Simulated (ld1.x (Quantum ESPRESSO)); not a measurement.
## Logarithmic derivatives: zinc, PAW

```
Element                 : zinc
Generator               : ld1.x (Quantum ESPRESSO) 7.5
Type                    : PAW
Functional              : PBE
Relativity              : scalar-relativistic
Frozen core             : [Ar]
Valence charge          : 12
Reference configuration : 3d10 4s2 4p0
Partial waves           : 4s (bound): rcut 1.40, rcutus 1.90 bohr; 4s channel at 3.05 Ry: rcut 1.40, rcutus 1.90 bohr; 4p (bound, empty): rcut 1.60, rcutus 2.10 bohr; 4p channel at 3.4 Ry: rcut 1.60, rcutus 2.10 bohr; 3d (bound): rcut 0.95, rcutus 1.10 bohr; 3d channel at -0.3 Ry: rcut 0.95, rcutus 1.10 bohr
Local potential         : all-electron potential smoothed inside 1.80 bohr (lloc = -2)
Core correction         : Bessel-smoothed model core, default radius (core density twice the valence density)
Augmentation charge     : PSQ, inside the norm-conserving radii
```

The phase is arctan(r·u′/u) with u = r·R(r), unwrapped; energies in Ry, scanned from -3 to 5 Ry. A pole is an energy at which the radial function vanishes at the test radius. The pseudo phase is shifted by a multiple of π to meet the all-electron one at the reference energy, and phase errors are pseudo minus all-electron; the curves can meet again beyond the range given. Levels narrower than the energy grid can be missing from the lists of poles.

```tsv
channel	radius (bohr)	reference energy (Ry)	poles, all-electron	poles, pseudo	unbroken range about the reference energy with phases within 0.05 rad	phase error 1 Ry above the reference energy (rad)
s	2.29	-0.44	1.86	1.86	the whole range	-0.000
p	2.29	-0.08	3.12	3.12	the whole range	-0.001
d	2.29	-0.75	-0.62	-0.62	the whole range	-0.000
```

Phases in the p channel:

```
E (Ry)  all-electron  pseudo
 -3.00         1.300   1.299
 -2.52         1.271   1.270
 -2.04         1.233   1.232
 -1.56         1.178   1.177
 -1.08         1.091   1.091
 -0.60         0.936   0.936
 -0.12         0.604   0.604
  0.36        -0.136  -0.137
  0.84        -0.882  -0.883
  1.32        -1.221  -1.222
  1.80        -1.381  -1.381
  2.28        -1.472  -1.473
  2.76        -1.534  -1.534
  3.24        -1.582  -1.582
  3.72        -1.622  -1.622
  4.20        -1.659  -1.659
  4.68        -1.698  -1.698
```

Time and hardware: the run behind this took 2.9 s on one thread (processor not recorded).
